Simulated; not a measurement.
Results of a calculation; reference values are marked as such.
Pb65+, configuration [Ne] 3s2 3p5 (the NIST ground configuration).

Code: a radial shooting solver on a logarithmic mesh with Libxc functionals. Model: Dirac Kohn-Sham, PBEsol, spin-unpolarised, spherical densities, point nucleus; open shells fill j = l - 1/2 first.

Energy parts (hartree):
part                       energy
total                 -16090.0404
kinetic                19404.9284
electron-nucleus      -36895.1141
Hartree                 1593.9065
exchange-correlation    -193.7613

Orbitals (lengths in bohr, moments of r in powers of bohr; r(max) is where P^2 peaks; r(90%) holds 90 % of the orbital's charge):
orbital,occ.,eigenvalue (hartree),r(90%),<r^2>,r(max),<r>
1s1/2,2,-3427.746,0.0294,0.0003571,0.009837,0.01605
2s1/2,2,-767.0606,0.104,0.005259,0.05713,0.06630
2p1/2,2,-746.1418,0.0908,0.003696,0.04180,0.05437
2p3/2,4,-664.2485,0.102,0.004823,0.04940,0.06303
3s1/2,2,-303.0023,0.238,0.03032,0.1548,0.1626
3p1/2,2,-295.1370,0.228,0.02705,0.1434,0.1524
3p3/2,3,-273.5782,0.246,0.03172,0.1569,0.1655

The highest occupied level is 3p3/2 at -7444.4 eV. For comparison, the ionisation energy in NIST's Atomic Spectra Database is 7500 eV (theoretical). In exact Kohn-Sham theory the highest level is minus the ionisation energy, but local and semilocal functionals leave it too shallow, through self-interaction and a potential that decays too fast; potentials with the right tail come closer. The density falls to 0.001 e/bohr^3 at r = 0.52 bohr.

Beside tabulated values, note that spin-unpolarised runs miss the spin-polarisation part of the exchange energy of open shells.

Time and hardware: the run behind this needed 0.05 s (wall time) on one thread of Arm Neoverse V2. The host was shared with other jobs, which can slow a run.
